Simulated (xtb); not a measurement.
xtb input:

```bash
xtb mol.xyz --gfn 1 --sp --chrg 0 --uhf 0
```
mol.xyz:
```
2

Cs    -0.00000000    -0.00000000    -1.53295589
Ag     0.00000000     0.00000000     1.79388456
```

Q: What final total energy does it print?

A: -4.07955 Eh (GFN1-xTB).
